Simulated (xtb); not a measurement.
C₄H₁₆As₂Ga₂, singlet, at the geometry of the source list; GFN-FF in xtb.

Here is a job for xtb.
```
$ xtb mol.xyz --gfnff --json

# file mol.xyz
24

Ga     1.20100000     0.83860000     0.12170000
Ga    -1.32240000    -0.94730000    -0.36570000
As    -0.42930000     2.67320000    -0.00500000
H      0.73920000     3.56280000    -0.38800000
H     -0.12980000     2.97890000     1.44630000
C      2.10920000     0.19890000     1.85870000
H      1.70430000    -0.75590000     2.21220000
H      2.00280000     0.92490000     2.67320000
H      3.18000000     0.04880000     1.68250000
C      1.96710000     0.03220000    -1.61560000
H      2.17440000    -1.04250000    -1.52080000
H      2.91060000     0.51420000    -1.90020000
H      1.27270000     0.16280000    -2.45600000
As     0.07340000    -2.95450000    -0.63230000
H     -1.00500000    -3.71430000     0.11350000
H      0.72130000    -2.62490000     0.69410000
C     -1.94040000    -0.24730000     1.47780000
H     -2.56620000    -0.96400000     2.02160000
H     -2.52510000     0.67300000     1.35320000
H     -1.08380000    -0.01050000     2.12400000
C     -2.14680000     0.02100000    -1.98430000
H     -2.60740000    -0.68490000    -2.68650000
H     -1.38460000     0.57710000    -2.54480000
H     -2.91520000     0.73980000    -1.67960000
```

Task: Predict the main parts of the log of this xtb run.

Result: 
```
   ID    Z sym.   atoms
    1   31 Ga     1, 2
    2   33 As     3, 14
    3    1 H      4, 5, 7-9, 11-13, 15, 16, 18-20, 22-24
    4    6 C      6, 10, 17, 21

           -------------------------------------------------
          |                Calculation Setup                |
           -------------------------------------------------

molecular fragmentation (1/2 indicates fragments):
111111111222211111112222
# atoms in fragment 1/2:    16     8
 fragment masses (1/2) :      323.39       30.07
CMA distance (Bohr)    :   3.473
constraining FC (au)   :  0.0500

          ==================== Thresholds ====================
          CN  :   150.00000
          rep :   500.00000
          disp:  2500.00000
          HB1 :   250.00000
          HB2 :   450.00000

          Pauling EN used:
          Z : 1  EN :  2.20
          Z : 6  EN :  2.55
          Z :31  EN :  1.81
          Z :33  EN :  2.18
          electric field strengths (au): 0.000

           -------------------------------------------------
          |           Force Field Initialization            |
           -------------------------------------------------

          distances ...
          ----------------------------------------
          generating topology and atomic info file ...
          pair mat ...
          computing topology distances matrix with Floyd-Warshall algo ...
          making topology EEQ charges ...
          #fragments for EEQ constrain: 1
          ----------------------------------------
          generating topology and atomic info file ...
          pair mat ...
          computing topology distances matrix with Floyd-Warshall algo ...
          making topology EEQ charges ...
          #fragments for EEQ constrain: 1
          rings ...
          # BATM   294
          # H in HB   4

  atom   neighbors  erfCN metchar sp-hybrid imet pi  qest     coordinates
    1  Ga      4    2.96   0.19         3    1    0   0.012    2.269561    1.584724    0.229980
    2  Ga      4    2.97   0.20         3    1    0   0.012   -2.498974   -1.790138   -0.691073
    3  As      3    2.76   0.01         3    0    0   0.036   -0.811259    5.051616   -0.009449
    4  H       1    0.97   0.00         0    0    0  -0.011    1.396886    6.732716   -0.733214
    5  H       1    0.97   0.00         0    0    0  -0.011   -0.245286    5.629305    2.733111
    6  C       4    3.47   0.00         3    0    0  -0.066    3.985810    0.375867    3.512434
    7  H       1    0.97   0.00         0    0    0   0.018    3.220660   -1.428444    4.180452
    8  H       1    0.97   0.00         0    0    0   0.018    3.784743    1.747808    5.051616
    9  H       1    0.97   0.00         0    0    0   0.018    6.009329    0.092219    3.179464
   10  C       4    3.47   0.00         3    0    0  -0.066    3.717280    0.060849   -3.053042
   11  H       1    0.97   0.01         0    0    0   0.018    4.109020   -1.970039   -2.873895
   12  H       1    0.97   0.00         0    0    0   0.018    5.500237    0.971697   -3.590858
   13  H       1    0.97   0.01         0    0    0   0.018    2.405054    0.307647   -4.641167
   14  As      3    2.76   0.01         3    0    0   0.036    0.138706   -5.583196   -1.194874
   15  H       1    0.97   0.00         0    0    0  -0.011   -1.899175   -7.019010    0.214484
   16  H       1    0.97   0.00         0    0    0  -0.011    1.363059   -4.960342    1.311659
   17  C       4    3.47   0.00         3    0    0  -0.066   -3.666825   -0.467329    2.792637
   18  H       1    0.97   0.00         0    0    0   0.018   -4.849415   -1.821696    3.820270
   19  H       1    0.97   0.00         0    0    0   0.018   -4.771747    1.271786    2.557177
   20  H       1    0.97   0.01         0    0    0   0.018   -2.048085   -0.019842    4.013778
   21  C       4    3.47   0.00         3    0    0  -0.066   -4.056864    0.039684   -3.749784
   22  H       1    0.97   0.00         0    0    0   0.018   -4.927272   -1.294273   -5.076749
   23  H       1    0.97   0.00         0    0    0   0.018   -2.616515    1.090561   -4.808975
   24  H       1    0.97   0.00         0    0    0   0.018   -5.508930    1.398019   -3.173984

          #atoms :   24
          #bonds :   23
          #angl  :   42
          #tors  :   57
          #nmol  :   1
          #optfrag :   1
           -------------------------------------------------
          |                   G F N - F F                   |
          |          A general generic force-field          |
          |                  Version 1.0.3                  |
           -------------------------------------------------
          Number of HB bonds (bound hydrogen)     0
          Number of HB bonds (unbound hydrogen)   0
          Number of XB bonds                      0

         :::::::::::::::::::::::::::::::::::::::::::::::::::::
         ::                     SUMMARY                     ::
         :::::::::::::::::::::::::::::::::::::::::::::::::::::
         :: total energy              -2.640101283661 Eh    ::
         :: gradient norm              0.035420449733 Eh/a0 ::
         ::.................................................::
         :: bond energy               -2.729151590226 Eh    ::
         :: angle energy               0.004805388731 Eh    ::
         :: torsion energy             0.005206231366 Eh    ::
         :: repulsion energy           0.106729334599 Eh    ::
         :: electrostat energy        -0.006299837980 Eh    ::
         :: dispersion energy         -0.019299538481 Eh    ::
         :: HB energy                  0.000000000000 Eh    ::
         :: XB energy                  0.000000000000 Eh    ::
         :: bonded atm energy         -0.002091271671 Eh    ::
         :: external energy            0.000000000000 Eh    ::
         :: add. restraining           0.000000000000 Eh    ::
         :: total charge              -0.000000000000 e     ::
         :::::::::::::::::::::::::::::::::::::::::::::::::::::

           -------------------------------------------------
          |                Property Printout                |
           -------------------------------------------------

molecular dipole:
                 x           y           z       tot (Debye)
 q only:       -0.018      -0.021      -0.067       0.184

           -------------------------------------------------
          | TOTAL ENERGY               -2.640101283661 Eh   |
          | GRADIENT NORM               0.035420449733 Eh/α |
           -------------------------------------------------
########################################################################
[WARNING] Runtime exception occurred
-1- gfnff_setup: Could not read topology file.
########################################################################

normal termination of xtb
```
